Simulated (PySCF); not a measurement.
Hs⁷⁶⁺ (hassium, charge +76) across methods

[Ar] 3d10 4s2 4p2, high-spin 3P determinant. Calculation: PySCF 2.14, in an even-tempered Gaussian basis (17 s from 15 bohr⁻², ratio 2.5; 11 p from 19 bohr⁻², ratio 2.5; 7 d from 34 bohr⁻², ratio 2.5; 4 f from 87 bohr⁻², ratio 2.7; 4 g from 130 bohr⁻², ratio 2.7); no relativity, point nucleus.

| method | E (hartree) | mean ε 4s α (eV) | mean ε 4s β (eV) | mean ε 4p α (eV) | Σ⟨r²⟩ (bohr²) | ⟨S²⟩ |
| --- | --- | --- | --- | --- | --- | --- |
| LDA | -31975.47 | -5976.5 | -5961.9 | -5839.7 | 0.6573 | 2.000 |
| PBE0 | -31988.93 | -5990.8 | -5968.9 | -5850.5 | 0.6572 | 2.000 |
| r2SCAN0 | -31989.57 | -5994.2 | -5967.3 | -5852.2 | 0.6574 | 2.001 |
| PBE | -31988.54 | -5977.4 | -5961.4 | -5840.1 | 0.6571 | 2.000 |
| UHF | -31988.23150 | -6029.6 | -5989.2 | -5880.4 | 0.6573 | 2.001 |
| r2SCAN | -31989.38 | -5981.9 | -5959.3 | -5842.3 | 0.6574 | 2.001 |
| M06-2X | -31991.13 | -6001.2 | -5971.2 | -5862.0 | 0.6573 | 2.001 |

A non-relativistic calculation at this Z misses sizeable relativistic shifts. Spin-orbit coupling is strong in this species (close to jj coupling), so the high-spin LS determinant is a model state, not a physical level.
